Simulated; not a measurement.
Species: the samarium ion Sm3+. Configuration: [Xe] 4f5. Calculated with a radial shooting solver on a logarithmic mesh with Libxc functionals: Dirac Kohn-Sham, B86b exchange with PBE correlation, spin-unpolarised, spherical densities, point nucleus; open shells fill j = l - 1/2 first.

Unscreened Slater integrals over Kohn-Sham orbitals (hartree). Large and small components are both included. Empty in this configuration: 4f7/2.

integral            value
F0(4f5/2,4f5/2)    1.0307
F2(4f5/2,4f5/2)   0.48354
F4(4f5/2,4f5/2)   0.30206
F0(4f5/2,5p3/2)   0.66639
F2(4f5/2,5p3/2)   0.23504
G2(4f5/2,5p3/2)   0.12524
G4(4f5/2,5p3/2)  0.096509
F0(4f5/2,5p1/2)   0.69430
G2(4f5/2,5p1/2)   0.14245
F0(4f5/2,5s1/2)   0.75084
G3(4f5/2,5s1/2)   0.14883
F0(4f5/2,4f7/2)    1.0251
F2(4f5/2,4f7/2)   0.48067
F4(4f5/2,4f7/2)   0.30022
G2(4f5/2,4f7/2)   0.47975
G4(4f5/2,4f7/2)   0.29967
G6(4f5/2,4f7/2)   0.21521
F0(5p3/2,5p3/2)   0.55920
F2(5p3/2,5p3/2)   0.30283
F0(5p3/2,5p1/2)   0.57306
G2(5p3/2,5p1/2)   0.30759
F0(5p3/2,5s1/2)   0.59917
G1(5p3/2,5s1/2)   0.39751
F0(5p3/2,4f7/2)   0.66489
F2(5p3/2,4f7/2)   0.23641
G2(5p3/2,4f7/2)   0.12752
G4(5p3/2,4f7/2)  0.097998
F0(5p1/2,5p1/2)   0.58840
F0(5p1/2,5s1/2)   0.61745
G1(5p1/2,5s1/2)   0.42407
F0(5p1/2,4f7/2)   0.69262
G4(5p1/2,4f7/2)   0.11005
F0(5s1/2,5s1/2)   0.65240
F0(5s1/2,4f7/2)   0.74875
G3(5s1/2,4f7/2)   0.15070
F0(4f7/2,4f7/2)    1.0195
F2(4f7/2,4f7/2)   0.47787
F4(4f7/2,4f7/2)   0.29843
F6(4f7/2,4f7/2)   0.21430

The run behind this took 0.14 s (wall time) on one thread (processor not recorded).
